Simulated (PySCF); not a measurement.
The same groups moved round the core (quinoline boryl). Isolated molecules, 0 K electronic values unless said otherwise. One relaxed conformer stands for each flexible species; it need not be the lowest. Strings in code marks are SMILES.

All values below come from M06-2X/def2-TZVP // B3LYP-D3(BJ)/def2-SVP run with PySCF. All candidates: neutral, multiplicity 1. Delta-SCF ions had no search for a lower state. Excitations are Tamm–Dancoff values on a coarser integration grid. The basis has no diffuse functions, so Rydberg states are missing or too high.

```json
{
 "HOMO–LUMO gap": "6.22 eV",
 "vertical electron affinity (Delta-SCF)": "1.01 eV",
 "T1 excitation (TDA)": "3.02 eV"
}
```

Question: Identify which member has these values.
A) `Bc1ccc2cccnc2c1`
B) `Bc1cnc2ccccc2c1`
C) `Bc1cccc2ncccc12`
D) `Bc1ccc2ccccc2n1`

Answer: D, `Bc1ccc2ccccc2n1`. The others give `Bc1cccc2ncccc12`: 6.47 eV, 0.89 eV, 3.08 eV; `Bc1cnc2ccccc2c1`: 6.36 eV, 0.95 eV, 3.22 eV; `Bc1ccc2cccnc2c1`: 6.40 eV, 0.89 eV, 3.17 eV
